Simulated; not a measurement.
Nudged elastic band run: ClFGaH₂O

The input (input.yaml):

```yaml
crystal:
  periodic: [false, false, false]
  atoms:
    - { symbol: Ga, position_ang: [-0.173199, -0.154148, 0.475897] }
    - { symbol: H, position_ang: [0.50736, 1.384007, 0.680149] }
    - { symbol: O, position_ang: [1.256619, -0.426896, -0.704665] }
    - { symbol: H, position_ang: [2.050144, -0.724871, -0.204696] }
    - { symbol: Cl, position_ang: [-2.142906, 0.088613, -0.414827] }
    - { symbol: F, position_ang: [-0.037718, -1.118606, 1.963241] }
magnetization:
  spin_polarized: true
  initial_magnetization: 1
basis:
  gaussian: { orbitals: def2-SVP }
hamiltonian:
  xc: blyp
  dispersion: d4
neb:
  order_check: false
  images: 5
  f_tol: 0.05
  max_iterations: 60
  final_atoms:
    - { symbol: Ga, position_ang: [0.51489312, 0.58935169, -0.16503186] }
    - { symbol: H, position_ang: [-0.93146511, -0.06855076, 1.65457029] }
    - { symbol: O, position_ang: [1.35663131, -0.93079514, -0.76087461] }
    - { symbol: H, position_ang: [2.33224276, -0.84485462, -0.73903235] }
    - { symbol: Cl, position_ang: [-1.7679978, 0.33045677, -0.23582531] }
    - { symbol: F, position_ang: [-0.04400428, -0.02750894, 2.04129284] }
  initial_path:
    images:
      - { positions_ang: [[-0.173199, -0.154148, 0.475897], [0.50736, 1.384007, 0.680149], [1.256619, -0.426896, -0.704665], [2.050144, -0.724871, -0.204696], [-2.142906, 0.088613, -0.414827], [-0.037718, -1.118606, 1.963241]] }
      - { positions_ang: [[-0.11768737, -0.10122998, 0.31995882], [0.35648351, 0.92489946, 1.06244782], [1.34175903, -0.29397772, -0.78266015], [1.96244473, -0.81196599, -0.50373945], [-2.08951629, 0.07341804, -0.62518549], [0.00681639, -0.74304482, 2.32427744]] }
      - { positions_ang: [[-0.06217574, -0.04831195, 0.16402065], [0.20560701, 0.46579192, 1.44474664], [1.42689906, -0.16105944, -0.8606553], [1.87474547, -0.89906097, -0.80278289], [-2.03612657, 0.05822308, -0.83554398], [0.05135077, -0.36748364, 2.68531389]] }
      - { positions_ang: [[-0.00666411, 0.00460607, 0.00808247], [0.05473052, 0.00668438, 1.82704547], [1.51203909, -0.02814116, -0.93865045], [1.7870462, -0.98615596, -1.10182634], [-1.98273686, 0.04302812, -1.04590247], [0.09588516, 0.00807754, 3.04635033]] }
      - { positions_ang: [[0.1671883, 0.19952128, -0.04962231], [-0.27400136, -0.018394, 1.76955374], [1.4602365, -0.32902582, -0.87939184], [1.96877839, -0.93905551, -0.98089501], [-1.91115717, 0.13883767, -0.77587675], [0.04925534, -0.00378462, 2.71133117]] }
      - { positions_ang: [[0.34104071, 0.39443648, -0.10732708], [-0.60273323, -0.04347238, 1.71206201], [1.4084339, -0.62991048, -0.82013323], [2.15051057, -0.89195506, -0.85996368], [-1.83957749, 0.23464722, -0.50585103], [0.00262553, -0.01564678, 2.37631201]] }
      - { positions_ang: [[0.51489312, 0.58935169, -0.16503186], [-0.93146511, -0.06855076, 1.65457029], [1.35663131, -0.93079514, -0.76087461], [2.33224276, -0.84485462, -0.73903235], [-1.7679978, 0.33045677, -0.23582531], [-0.04400428, -0.02750894, 2.04129284]] }
```

Command:

```bash
$ dft run input.yaml --threads 2 --pin off --max-ram 3072MiB --backend cpu --events-out ev --progress --plain --runs-dir out
```

Output, in part (warnings, iteration lines, the closing report on the highest movable image, with atoms numbered from 0):

```
NEB end point (image 0): max|allowed force component| = 2.195e-2 eV/Å (the criterion of neb.relax_end_points is 1.000e-2)
NEB end point (image 6): max|allowed force component| = 2.004e-2 eV/Å (the criterion of neb.relax_end_points is 1.000e-2)
NEB iter   1: max|band force component| = 1.579e1 eV/Å  barrier→ = 2.1441 eV  barrier← = 2.7531 eV  Δτ_max = 0.2000 Å  (494 SCF iters)
NEB iter   2: max|band force component| = 2.973e0 eV/Å  barrier→ = 1.1867 eV  barrier← = 1.7957 eV  Δτ_max = 0.2000 Å  (178 SCF iters)
NEB iter   3: max|band force component| = 3.723e0 eV/Å  barrier→ = 0.5983 eV  barrier← = 1.2073 eV  Δτ_max = 0.1019 Å  (177 SCF iters)
NEB iter   4: max|band force component| = 1.799e0 eV/Å  barrier→ = 0.3893 eV  barrier← = 0.9983 eV  Δτ_max = 0.1007 Å  (170 SCF iters)
NEB iter   5: max|band force component| = 8.178e-1 eV/Å  barrier→ = 0.2868 eV  barrier← = 0.8958 eV  Δτ_max = 0.2000 Å  (173 SCF iters)
NEB iter   6: max|band force component| = 1.550e0 eV/Å  barrier→ = 0.3655 eV  barrier← = 0.9745 eV  Δτ_max = 0.1020 Å  (173 SCF iters)
NEB iter   7: max|band force component| = 2.769e0 eV/Å  barrier→ = 0.3171 eV  barrier← = 0.9260 eV  Δτ_max = 0.0506 Å  (170 SCF iters)
NEB iter   8: max|band force component| = 5.474e-1 eV/Å  barrier→ = 0.3097 eV  barrier← = 0.9187 eV  Δτ_max = 0.1008 Å  (157 SCF iters)
NEB iter   9: max|band force component| = 7.500e-1 eV/Å  barrier→ = 0.3953 eV  barrier← = 1.0043 eV  CI = image 2  Δτ_max = 0.2000 Å  (159 SCF iters)
NEB iter  10: max|band force component| = 7.225e-1 eV/Å  barrier→ = 0.5064 eV  barrier← = 1.1154 eV  CI = image 2  Δτ_max = 0.1971 Å  (170 SCF iters)
NEB iter  11: max|band force component| = 6.055e-1 eV/Å  barrier→ = 0.4674 eV  barrier← = 1.0763 eV  CI = image 2  Δτ_max = 0.1953 Å  (162 SCF iters)
NEB iter  12: max|band force component| = 4.779e-1 eV/Å  barrier→ = 0.4766 eV  barrier← = 1.0856 eV  CI = image 2  Δτ_max = 0.0985 Å  (163 SCF iters)
NEB iter  13: max|band force component| = 2.255e-1 eV/Å  barrier→ = 0.4748 eV  barrier← = 1.0838 eV  CI = image 2  Δτ_max = 0.0559 Å  (153 SCF iters)
NEB iter  14: max|band force component| = 1.821e-1 eV/Å  barrier→ = 0.4743 eV  barrier← = 1.0833 eV  CI = image 2  Δτ_max = 0.0162 Å  (145 SCF iters)
NEB iter  15: max|band force component| = 4.668e-2 eV/Å  barrier→ = 0.4739 eV  barrier← = 1.0828 eV  CI = image 2  Δτ_max = 0.0000 Å  (364 SCF iters)
Total energy: -69684.67816888 eV, -2560.8646887349 hartree
Atom 0 at    -0.080219     0.021520     0.120535 Å, force     0.005545    -0.005683    -0.006012 eV/Å
Atom 1 at     0.215249     0.732687     1.747702 Å, force     0.007194     0.006310    -0.013407 eV/Å
Atom 2 at     1.258573    -0.522558    -0.960299 Å, force    -0.028802     0.008773     0.015077 eV/Å
Atom 3 at     2.080710    -0.696072    -0.459053 Å, force     0.018348     0.000588     0.001112 eV/Å
Atom 4 at    -2.102796     0.107150    -0.650827 Å, force     0.007814    -0.000603     0.005453 eV/Å
Atom 5 at     0.088783    -0.594628     1.997042 Å, force    -0.010099    -0.009384    -0.002223 eV/Å
Dipole moment:     0.372117     0.130340     0.191747 e Å
```

It converged. A vibrational analysis at the climbing image gives one clearly imaginary mode, 727i cm⁻¹: a first-order saddle point.

Final band (atoms are numbered from 1 in the order of the input):

```json
{"image": "0", "path coordinate (Å)": "0.00", "energy (eV)": "0.00", "Ga1–H2 (Å)": "1.69", "Ga1–F6 (Å)": "1.78", "H2–F6 (Å)": "2.86"}
{"image": "1", "path coordinate (Å)": "0.77", "energy (eV)": "0.17", "Ga1–H2 (Å)": "1.73", "Ga1–F6 (Å)": "1.81", "H2–F6 (Å)": "2.23"}
{"image": "2", "path coordinate (Å)": "1.54", "energy (eV)": "0.47", "Ga1–H2 (Å)": "1.80", "Ga1–F6 (Å)": "1.98", "H2–F6 (Å)": "1.36"}
{"image": "3", "path coordinate (Å)": "2.21", "energy (eV)": "-0.24", "Ga1–H2 (Å)": "2.31", "Ga1–F6 (Å)": "2.39", "H2–F6 (Å)": "0.96"}
{"image": "4", "path coordinate (Å)": "2.88", "energy (eV)": "-0.35", "Ga1–H2 (Å)": "2.75", "Ga1–F6 (Å)": "2.45", "H2–F6 (Å)": "0.94"}
{"image": "5", "path coordinate (Å)": "3.55", "energy (eV)": "-0.45", "Ga1–H2 (Å)": "2.71", "Ga1–F6 (Å)": "2.44", "H2–F6 (Å)": "0.94"}
{"image": "6", "path coordinate (Å)": "4.23", "energy (eV)": "-0.61", "Ga1–H2 (Å)": "2.42", "Ga1–F6 (Å)": "2.36", "H2–F6 (Å)": "0.97"}
```

The run took 70 s on 2 threads of AMD EPYC 9R45 96-Core Processor (Zen 5), with other jobs on the host, peak memory 0.18 GiB.
